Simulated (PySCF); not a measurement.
C₅H₆O₂. Atoms are numbered in the order given.

```xyz
13

C     -0.7596    -2.7089     0.0000
C     -0.0676    -1.7190     0.0000
C      0.8078    -0.5314     0.0000
O      0.5248     0.4029     1.0282
C      0.2618     1.3564     0.0000
C     -1.1459     1.8926     0.0000
O      0.5248     0.4029    -1.0282
H     -1.3829    -3.5868     0.0000
H      1.8687    -0.8505     0.0000
H      1.0149     2.1695     0.0000
H     -1.3080     2.5130    -0.8947
H     -1.3080     2.5130     0.8947
H     -1.8610     1.0575     0.0000
```
Charge 0, spin multiplicity 1.

Geometry optimised at ωB97X-D3(BJ)/def2-SVP. The structure was generated by enumeration; whether it is a known compound was not checked.

All values below come from PBE/def2-TZVP (PySCF).

ESP charges are fitted to the potential on shells at 1.4 to 2.0 van der Waals radii. Atomic charges (e):

| atom | Löwdin | IAO | ESP fit | meta-Löwdin | Mulliken |
|---|---|---|---|---|---|
| C1 | -0.07 | -0.20 | -0.48 | -0.17 | -0.05 |
| C2 | -0.08 | -0.05 | 0.07 | -0.05 | -0.10 |
| C3 | -0.38 | 0.27 | 0.46 | 0.29 | 0.13 |
| O4 | 0.21 | -0.41 | -0.49 | -0.39 | -0.29 |
| C5 | -0.40 | 0.29 | 0.73 | 0.31 | 0.23 |
| C6 | -0.29 | -0.46 | -0.63 | -0.37 | -0.35 |
| O7 | 0.21 | -0.41 | -0.49 | -0.39 | -0.29 |
| H8 | 0.13 | 0.21 | 0.33 | 0.18 | 0.17 |
| H9 | 0.14 | 0.15 | 0.03 | 0.12 | 0.10 |
| H10 | 0.13 | 0.13 | -0.04 | 0.10 | 0.08 |
| H11 | 0.13 | 0.16 | 0.17 | 0.13 | 0.12 |
| H12 | 0.13 | 0.16 | 0.17 | 0.13 | 0.12 |
| H13 | 0.13 | 0.16 | 0.19 | 0.13 | 0.13 |

Computed Mayer and Wiberg (Löwdin basis) orders of the bonds:
```csv
bond,Mayer,Wiberg
C1–C2,2.62,2.95
C2–C3,1.23,1.24
C3–O4,1.05,1.42
O4–C5,1.01,1.39
C5–C6,0.98,1.31
C3–O7,1.05,1.42
C5–O7,1.01,1.39
C1–H8,0.99,0.91
C3–H9,0.93,0.83
C5–H10,0.94,0.85
C6–H11,0.95,0.89
C6–H12,0.95,0.89
C6–H13,0.97,0.89
```
